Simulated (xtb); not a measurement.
CH₃Cl₂Si, charge +1, triplet, geometry from GFN2-xTB of the parent state (a state made from the parent by changing its charge; the spin is typed, not shown lowest); GFN1-xTB in xtb 6.7.1.

The xtb input:
```
$ xtb mol.xyz --gfn 1 --chrg 1 --uhf 2 --json

# file mol.xyz
7

C     -2.01893835    -0.48835810    -0.00921030
Si    -0.23081554    -0.09736185    -0.53333853
Cl     1.04857991    -1.42708373     0.33708838
Cl     0.27405550     1.77962342     0.08689332
H     -2.11035886    -0.42589345     1.07439724
H     -2.30897346    -1.48877870    -0.31358728
H     -2.72042203     0.21471190    -0.44649774
```

It wrote (shortened):

```
   ID    Z sym.   atoms
    1    6 C      1
    2   14 Si     2
    3   17 Cl     3, 4
    4    1 H      5-7

           -------------------------------------------------
          |                Calculation Setup                |
           -------------------------------------------------

           -------------------------------------------------
          |                 G F N 1 - x T B                 |
           -------------------------------------------------

          ...................................................
          :                      SETUP                      :
          :.................................................:
          :  # basis functions                  40          :
          :  # atomic orbitals                  37          :
          :  # shells                           17          :
          :  # electrons                        24          :
          :  # halogen bonds                     0          :
          :  max. iterations                   250          :
          :  Hamiltonian                  GFN1-xTB          :
          :  restarted?                      false          :
          :  GBSA solvation                  false          :
          :  PC potential                    false          :
          :  electronic temp.          300.0000000     K    :
          :  accuracy                    1.0000000          :
          :  -> integral cutoff          0.2500000E+02      :
          :  -> integral neglect         0.1000000E-07      :
          :  -> SCF convergence          0.1000000E-05 Eh   :
          :  -> wf. convergence          0.2000000E-04 e    :
          :  Broyden damping             0.4000000          :
          :  net charge                          1          :
          :  unpaired electrons                  2          :
          ...................................................

 iter      E             dE          RMSdq      gap      omega  full diag
   1    -13.5687677 -0.135688E+02  0.822E+00    4.33       0.0  T
   2    -13.6333966 -0.646290E-01  0.449E+00    4.10       1.0  T
   3    -13.6465992 -0.132025E-01  0.362E+00    4.47       1.0  T
   4    -13.6770415 -0.304423E-01  0.124E+00    4.35       1.0  T
   5    -13.6861822 -0.914065E-02  0.704E-01    4.40       1.0  T
   6    -13.6654518  0.207304E-01  0.173E+00    4.45       1.0  T
   7    -13.6896474 -0.241956E-01  0.359E-01    4.41       1.0  T
   8    -13.6906063 -0.958880E-03  0.106E-01    4.42       1.0  T
   9    -13.6906491 -0.428396E-04  0.795E-02    4.42       1.0  T
  10    -13.6906336  0.155382E-04  0.936E-02    4.42       1.0  T
  11    -13.6906884 -0.548368E-04  0.473E-02    4.42       1.0  T
  12    -13.6907057 -0.173124E-04  0.134E-02    4.42       2.8  T
  13    -13.6907072 -0.150230E-05  0.179E-03    4.42      21.1  T
  14    -13.6907072 -0.127294E-07  0.126E-03    4.42      30.1  T
  15    -13.6907072 -0.129001E-07  0.829E-06    4.42    4557.0  T
  16    -13.6907072  0.518696E-12  0.112E-05    4.42    3378.1  T

   *** convergence criteria satisfied after 16 iterations ***

 transition dipole moment (au) for excitation:          12          13
     X       Y       Z
   0.9061   0.2135  -0.0686  total (au/Debye):    0.933   2.373
 dE (eV)             :    3.564
 oscillator strength :  0.10760E+00

         :::::::::::::::::::::::::::::::::::::::::::::::::::::
         ::                     SUMMARY                     ::
         :::::::::::::::::::::::::::::::::::::::::::::::::::::
         :: total energy             -13.607346905794 Eh    ::
         :: gradient norm              0.049808777194 Eh/a0 ::
         :: HOMO-LUMO gap              4.422775609282 eV    ::
         ::.................................................::
         :: SCC energy               -13.690707248561 Eh    ::
         :: -> electrostatic           0.089095400140 Eh    ::
         :: repulsion energy           0.086276068771 Eh    ::
         :: dispersion energy         -0.002915726004 Eh    ::
         :: halogen bond corr.         0.000000000000 Eh    ::
         :: add. restraining           0.000000000000 Eh    ::
         :: total charge               1.000000000000 e     ::
         :::::::::::::::::::::::::::::::::::::::::::::::::::::

           -------------------------------------------------
          |                Property Printout                |
           -------------------------------------------------

    * Orbital Energies and Occupations

         #    Occupation            Energy/Eh            Energy/eV
      -------------------------------------------------------------
         1        2.0000           -1.1209767             -30.5033
         2        2.0000           -1.1195626             -30.4648
         3        2.0000           -0.8253586             -22.4592
         4        2.0000           -0.7694801             -20.9386
         5        2.0000           -0.7139432             -19.4274
         6        2.0000           -0.7129828             -19.4012
         7        2.0000           -0.6799040             -18.5011
         8        2.0000           -0.6737546             -18.3338
         9        2.0000           -0.6687573             -18.1978
        10        2.0000           -0.6615486             -18.0017
        11        1.7711           -0.6459534             -17.5773
        12        1.2289           -0.6436458             -17.5145
        13        1.0000           -0.5126701             -13.9505 (HOMO)
        14                         -0.3501360              -9.5277 (LUMO)
        15                         -0.3480004              -9.4696
        16                         -0.3332005              -9.0668
        17                         -0.2901789              -7.8962
        18                         -0.2682232              -7.2987
        19                         -0.2674486              -7.2776
        20                         -0.2571358              -6.9970
        21                         -0.2554056              -6.9499
        22                         -0.2504939              -6.8163
        23                         -0.2495724              -6.7912
        24                         -0.2483563              -6.7581
       ...                                ...                  ...
        37                          0.7008503              19.0711
      -------------------------------------------------------------
                  HL-Gap            0.1625340 Eh            4.4228 eV
             Fermi-level           -0.5381013 Eh          -14.6425 eV

  Mulliken/CM5 charges         n(s)   n(p)   n(d)
     1C    -0.06431 -0.17565   1.056  3.008  0.000
     2Si    0.40841  0.26750   1.366  1.333  0.892
     3Cl    0.17927  0.22295   1.898  4.919  0.004
     4Cl    0.17927  0.22295   1.898  4.919  0.004
     5H     0.09344  0.14843   0.907  0.000  0.000
     6H     0.10196  0.15691   0.898  0.000  0.000
     7H     0.10196  0.15691   0.898  0.000  0.000

Wiberg/Mayer (AO) data.
largest (>0.10) Wiberg bond orders for each atom

 ---------------------------------------------------------------------------
     #   Z sym  total        # sym  WBO       # sym  WBO       # sym  WBO
 ---------------------------------------------------------------------------
     1   6 C    3.687 --     5 H    0.932     6 H    0.927     7 H    0.927
                             2 Si   0.809
     2  14 Si   3.774 --     3 Cl   1.403     4 Cl   1.403     1 C    0.809
     3  17 Cl   1.576 --     2 Si   1.403     4 Cl   0.114
     4  17 Cl   1.576 --     2 Si   1.403     3 Cl   0.114
     5   1 H    0.993 --     1 C    0.932
     6   1 H    0.993 --     1 C    0.927
     7   1 H    0.993 --     1 C    0.927
 ---------------------------------------------------------------------------

Topologies differ in total number of bonds
Writing topology from bond orders to xtbtopo.mol

 dipole moment from electron density (au)
     X       Y       Z
  -1.3759  -0.3465  -0.1818  total (Debye):    3.636

           -------------------------------------------------
          | TOTAL ENERGY              -13.607346905794 Eh   |
          | GRADIENT NORM               0.049808777194 Eh/α |
          | HOMO-LUMO GAP               4.422775609282 eV   |
           -------------------------------------------------

normal termination of xtb
```
